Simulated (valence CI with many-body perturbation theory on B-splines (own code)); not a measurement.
Bk65+: electric-dipole lines

Computed by relativistic CI+MBPT: four valence electrons over a frozen Dirac-Fock core [Ar] 3d10, a basis of 11 s, 11 p, 9 d, 7 f, 5 g, 2 h, 1 i functions for each j, with the one-electron correlation potential Σ1, the two-electron term Σ2, the three-electron term Σ3, Breit, model QED; selected CI, second order for the rest (own B-spline code, finite nucleus).

No measured spectrum was set against this ion. As an estimate, large intervals hold to a few tenths of a per cent, small ones and those within an open d or f shell to about a per cent.

Lines 201 to 249 of 249 in falling wavelength, among levels below 1377.8 eV, chosen from the strongest by gf and those to the six lowest levels. Wavelengths and rates use the calculated energies. Electric multipoles are in the length gauge, E1 and E2 with the static RPA response of the core. Weak lines are less certain than strong ones. Lines between different terms over intervals too small for the method are left out, as are lines whose strength nearly cancels. The highest levels of a list are the least certain.

Levels are named by their leading jj configuration (3d3/2^4 stands for four electrons in 3d with j = 3/2), which in mixed levels can hold well under half, so a name can repeat and another be missing. Letters in brackets count levels of one name in rising energy.

```csv
λ vac (nm),Upper,Lower,A (s⁻¹),S (a.u.)
1.838,(4s 4p1/2 4p3/2 4d5/2) J=1 [a],(4s^2 4p1/2 4d3/2) J=2,4.31e+10,3.96e-04
1.838,(4s^2 4p3/2 4d3/2) J=1,(4s^2 4p1/2 4p3/2) J=1,8.81e+12,8.11e-02
1.837,(4s 4p1/2 4p3/2 4d3/2) J=0 [b],(4s 4p1/2^2 4p3/2) J=1,9.68e+12,2.96e-02
1.834,(4s^2 4p1/2 4d3/2) J=1,(4s^2 4p1/2^2) J=0,1.34e+13,1.23e-01
1.830,(4s 4p1/2 4p3/2 4d5/2) J=2 [b],(4s^2 4p1/2 4d3/2) J=2,2.77e+11,4.18e-03
1.814,(4s 4p1/2 4p3/2 4d5/2) J=3 [c],(4s^2 4p1/2 4d3/2) J=2,1.01e+09,2.08e-05
1.808,(4s^2 4d3/2^2) J=2,(4s^2 4p1/2 4d3/2) J=2,8.73e+12,1.27e-01
1.803,(4s 4p1/2 4p3/2 4d5/2) J=1 [b],(4s^2 4p1/2 4d3/2) J=2,2.71e+09,2.36e-05
1.793,(4s 4p1/2 4p3/2 4d3/2) J=1 [d],(4s 4p1/2^2 4p3/2) J=2,5.58e+10,4.76e-04
1.784,(4s 4p1/2 4p3/2 4d3/2) J=2 [d],(4s 4p1/2^2 4p3/2) J=2,3.96e+11,5.55e-03
1.780,(4s 4p1/2 4p3/2 4d5/2) J=1 [c],(4s^2 4p1/2 4d3/2) J=2,6.11e+09,5.10e-05
1.776,(4s 4p1/2 4p3/2 4d5/2) J=2 [c],(4s^2 4p1/2 4d3/2) J=2,1.75e+10,2.41e-04
1.771,(4s 4p1/2 4p3/2 4d5/2) J=3 [d],(4s^2 4p1/2 4d3/2) J=2,3.19e+09,6.12e-05
1.764,(4s 4p1/2 4p3/2 4d5/2) J=2 [d],(4s^2 4p1/2 4d3/2) J=2,2.23e+06,3.03e-08
1.742,(4s 4p1/2 4p3/2 4d5/2) J=2 [a],(4s 4p1/2^2 4p3/2) J=1,5.92e+09,7.73e-05
1.705,(4s 4p1/2 4p3/2 4d5/2) J=1 [a],(4s 4p1/2^2 4p3/2) J=1,3.39e+11,2.48e-03
1.697,(4s 4p1/2 4p3/2 4d5/2) J=2 [b],(4s 4p1/2^2 4p3/2) J=1,1.14e+11,1.38e-03
1.692,(4s 4p1/2 4p3/2 4d5/2) J=2 [a],(4s 4p1/2^2 4p3/2) J=2,6.23e+10,7.45e-04
1.678,(4s^2 4d3/2^2) J=2,(4s 4p1/2^2 4p3/2) J=1,3.47e+10,4.05e-04
1.674,(4s 4p1/2 4p3/2 4d5/2) J=1 [b],(4s 4p1/2^2 4p3/2) J=1,5.40e+10,3.75e-04
1.674,(4s 4p1/2 4p3/2 4d5/2) J=3 [a],(4s 4p1/2^2 4p3/2) J=2,1.76e+11,2.85e-03
1.672,(4s^2 4p3/2 4d5/2) J=2,(4s^2 4p1/2 4p3/2) J=2,1.18e+10,1.37e-04
1.660,(4s 4p1/2 4p3/2 4d5/2) J=3 [b],(4s 4p1/2^2 4p3/2) J=2,9.42e+10,1.49e-03
1.659,(4s 4p1/2^2 4f5/2) J=2,(4s^2 4p1/2 4p3/2) J=2,9.15e+09,1.03e-04
1.658,(4s^2 4p3/2 4d5/2) J=2,(4s^2 4p1/2 4p3/2) J=1,6.68e+09,7.52e-05
1.657,(4s 4p1/2 4p3/2 4d5/2) J=1 [a],(4s 4p1/2^2 4p3/2) J=2,6.00e+09,4.04e-05
1.655,(4s 4p1/2^2 4f5/2) J=3,(4s^2 4p1/2 4p3/2) J=2,2.00e+09,3.14e-05
1.655,(4s 4p1/2 4p3/2 4d5/2) J=1 [c],(4s 4p1/2^2 4p3/2) J=1,5.05e+09,3.39e-05
1.654,(4s 4p1/2 4p3/2 4d5/2) J=0,(4s 4p1/2^2 4p3/2) J=1,5.83e+11,1.30e-03
1.650,(4s 4p1/2 4p3/2 4d5/2) J=2 [c],(4s 4p1/2^2 4p3/2) J=1,5.00e+08,5.55e-06
1.650,(4s 4p1/2 4p3/2 4d5/2) J=2 [b],(4s 4p1/2^2 4p3/2) J=2,9.37e+10,1.04e-03
1.648,(4s^2 4d3/2^2) J=0,(4s 4p1/2^2 4p3/2) J=1,1.17e+11,2.59e-04
1.646,(4s 4p1/2^2 4f5/2) J=2,(4s^2 4p1/2 4p3/2) J=1,2.21e+09,2.43e-05
1.641,(4s 4p1/2 4p3/2 4d5/2) J=2 [d],(4s 4p1/2^2 4p3/2) J=1,6.16e+10,6.71e-04
1.637,(4s 4p1/2 4p3/2 4d5/2) J=3 [c],(4s 4p1/2^2 4p3/2) J=2,1.05e+11,1.59e-03
1.635,(4s^2 4p3/2 4d5/2) J=3,(4s^2 4p1/2 4p3/2) J=2,1.34e+10,2.02e-04
1.632,(4s^2 4d3/2^2) J=2,(4s 4p1/2^2 4p3/2) J=2,1.15e+10,1.23e-04
1.628,(4s 4p1/2 4p3/2 4d5/2) J=1 [b],(4s 4p1/2^2 4p3/2) J=2,6.82e+10,4.36e-04
1.624,(4s^2 4p3/2 4d5/2) J=1,(4s^2 4p1/2 4p3/2) J=2,4.62e+10,2.93e-04
1.611,(4s^2 4p3/2 4d5/2) J=1,(4s^2 4p1/2 4p3/2) J=1,1.32e+10,8.15e-05
1.610,(4s 4p1/2 4p3/2 4d5/2) J=1 [c],(4s 4p1/2^2 4p3/2) J=2,5.41e+09,3.34e-05
1.606,(4s 4p1/2 4p3/2 4d5/2) J=2 [c],(4s 4p1/2^2 4p3/2) J=2,8.82e+09,9.01e-05
1.602,(4s 4p1/2 4p3/2 4d5/2) J=3 [d],(4s 4p1/2^2 4p3/2) J=2,3.99e+10,5.67e-04
1.596,(4s 4p1/2 4p3/2 4d5/2) J=2 [d],(4s 4p1/2^2 4p3/2) J=2,1.36e+11,1.37e-03
1.587,(4s 4p1/2^2 4f7/2) J=3,(4s^2 4p1/2 4p3/2) J=2,9.05e+08,1.25e-05
1.227,(4s 4p1/2 4p3/2^2) J=1 [a],(4s^2 4p1/2^2) J=0,3.98e+09,1.09e-05
1.222,(4s 4p1/2 4p3/2^2) J=1 [b],(4s^2 4p1/2^2) J=0,3.95e+09,1.07e-05
1.143,(4s^2 4p3/2 4d3/2) J=1,(4s^2 4p1/2^2) J=0,5.93e+07,1.31e-07
1.050,(4s^2 4p3/2 4d5/2) J=1,(4s^2 4p1/2^2) J=0,3.90e+09,6.69e-06
```

The run behind this took 2.9 min of wall time on one thread of Arm Neoverse V2. The host was shared with other jobs, which can slow a run.
